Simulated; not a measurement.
P V, 11 electrons, occupied as [Ne] 4f1 (not the ground configuration).

All-electron calculation, Dirac Kohn-Sham, RPBE, spin-unpolarised, spherical densities, finite nucleus; open shells fill j = l - 1/2 first; Fermi nuclear charge, rms radius 3.1889 fm. Program: a radial shooting solver on a logarithmic mesh with Libxc functionals.

Energy parts (hartree):
total: -336.36982
kinetic: 337.70247
electron-nucleus: -776.11159
Hartree: 123.55168
exchange-correlation: -21.51238

Orbitals (lengths in bohr, moments of r in powers of bohr; <r^-3> diverges for s and p1/2; r(max) is where P^2 peaks; r(90%) holds 90 % of the orbital's charge):
orbital	occ.	eigenvalue (hartree)	r(90%)	<r^2>	<r^-3>	r(max)
1s1/2	2	-79.19261	0.185	0.01443	-	0.06760
2s1/2	2	-8.84607	0.807	0.3156	-	0.4174
2p1/2	2	-7.05285	0.796	0.2847	-	0.3514
2p3/2	4	-7.01846	0.799	0.2871	64.08	0.3531
3s1/2	0	-2.36310	2.28	2.729	-	1.382
3p1/2	0	-1.95272	2.49	3.179	-	1.460
3p3/2	0	-1.94815	2.50	3.194	8.536	1.463
4f5/2	1	-0.68916	5.15	14.16	0.04858	3.208
4f7/2	0	-0.68914	5.15	14.16	0.04857	3.208

The highest occupied level is 4f5/2 at -18.753 eV. The configuration is held as typed, so some empty levels lie below it. The density falls to 0.001 e/bohr^3 at r = 4.30 bohr. Summed over all electrons, <r^2> = 16.54 bohr^2, which gives a Langevin (diamagnetic) susceptibility term of -13.1 x 10^-6 cm^3/mol. The electron density at the nucleus is 2379 e/bohr^3.

Run on one thread of a shared host, so times are rough (Arm Neoverse V2): 0.06 s of CPU time, 0.06 s wall, 15 iterations on 2189 mesh points.
